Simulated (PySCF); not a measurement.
Am²⁺ (americium, charge +2) across methods

[Rn] 5f7, high-spin 8S determinant. All numbers are calculated (PySCF 2.14, scalar relativity by spin-free X2C-1e, in ANO-RCC-VTZP (9s8p6d4f2g1h, 120 functions)).

| method | E (hartree) | mean ε 6p α (eV) | mean ε 6p β (eV) | mean ε 5f α (eV) | Σ⟨r²⟩ (bohr²) | ⟨S²⟩ |
| --- | --- | --- | --- | --- | --- | --- |
| r2SCAN | -30397.53 | -38.418 | -35.238 | -17.327 | 55.71 | 15.756 |
| PBE | -30398.39 | -37.701 | -34.800 | -17.227 | 55.93 | 15.753 |
| PBE0 | -30397.57 | -39.591 | -36.327 | -19.098 | 55.64 | 15.755 |
| LDA | -30380.83 | -37.906 | -35.224 | -17.376 | 55.96 | 15.753 |
| UHF | -30389.23155 | -44.347 | -39.476 | -23.954 | 55.30 | 15.762 |

Spin-orbit coupling, which splits the p, d and f shells strongly at this Z, is absent.

Run times: 5 timed runs behind this took 1.3 to 7.7 s of wall time each (median 3.3 s), on 2 threads of Arm Neoverse V2. The hosts were shared with other jobs, which can slow a run. Work shared with other runs, such as the integrals, isn't counted.
